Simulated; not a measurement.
Cu IV, configuration [Ne] 3s1 3p6 3d8 4s1 (not the ground configuration). Method: scalar-relativistic Kohn-Sham, TASK exchange with Perdew-Wang LDA correlation, spin-polarised, spherical densities, finite nucleus; open shells are filled with parallel spins first; meta-GGA in the generalised Kohn-Sham scheme; Fermi nuclear charge, rms radius 3.8823 fm; computed with a radial shooting solver on a logarithmic mesh with Libxc functionals.

Local quantities along the radius. ELF = 1/(1 + alpha^2) is the electron localisation function; alpha = (tau - tau_W)/tau_unif compares the Pauli kinetic energy density with that of the uniform gas (summed over spins); 4 pi r^2 rho is in e/bohr. tau is taken from the large components.

r (bohr)    ELF    alpha  4 pi r^2 rho
0.001973  1.000  0.01753        0.8306
0.002261  1.000  0.01763         1.066
0.002569  1.000  0.01782         1.344
0.002944  1.000  0.01812         1.716
0.003345  1.000  0.01851         2.153
0.003833  1.000  0.01905         2.730
0.004356  1.000  0.01971         3.402
0.004991  1.000  0.02058         4.277
0.005672  1.000  0.02162         5.280
0.006447  0.999  0.02290         6.484
0.007386  0.999  0.02459         8.010
0.008395  0.999  0.02659         9.704
0.009618  0.999  0.02926         11.79
0.01093   0.999  0.03247         14.04
0.01252   0.999  0.03686         16.71
0.01423   0.998  0.04226         19.45
0.01631   0.998  0.04991         22.52
0.01853   0.996  0.05968         25.46
0.02106   0.995  0.07308         28.31
0.02413   0.991  0.09332         31.03
0.02743   0.986   0.1210         33.12
0.03143   0.974   0.1650         34.62
0.03572   0.951   0.2279         35.20
0.04092   0.901   0.3311         34.87
0.04651   0.813   0.4802         33.75
0.05328   0.662   0.7148         31.96
0.06056   0.495    1.011         30.13
0.06883   0.361    1.330         28.67
0.07885   0.294    1.550         28.08
0.08962   0.303    1.516         28.81
0.1027    0.387    1.258         31.00
0.1167    0.519   0.9636         34.00
0.1337    0.660   0.7178         37.31
0.152     0.752   0.5738         39.50
0.1741    0.799   0.5020         39.78
0.1979    0.797   0.5052         37.63
0.2249    0.739   0.5949         33.39
0.2577    0.584   0.8442         27.66
0.2928    0.376    1.287         22.57
0.3355    0.234    1.810         18.93
0.3813    0.228    1.838         17.83
0.4369    0.351    1.361         18.76
0.4965    0.529   0.9428         20.44
0.5688    0.669   0.7034         21.59
0.6465    0.726   0.6140         21.11
0.7348    0.730   0.6077         18.92
0.8419    0.687   0.6755         15.27
0.9568    0.598   0.8191         11.42
1.096     0.459    1.086         7.712
1.246     0.317    1.468         5.022
1.427     0.212    1.926         3.091
1.622     0.183    2.111         1.977
1.859     0.231    1.824         1.266
2.112     0.347    1.372        0.8322
2.401     0.488    1.024        0.5171
2.751     0.600   0.8160        0.2770
3.126     0.647   0.7380        0.1321
3.582     0.631   0.7648       0.04929
4.071     0.541   0.9204       0.01570
4.664     0.361    1.330      0.003585
5.301     0.180    2.133     0.0006762

On this mesh the ELF has minima near r = 0.079, 0.38, 1.6 bohr, which separate the shells, and maxima near 0.17 (0.80), 0.73 (0.73), 3.1 (0.65).

The run behind this took 0.28 s on one thread (processor not recorded).
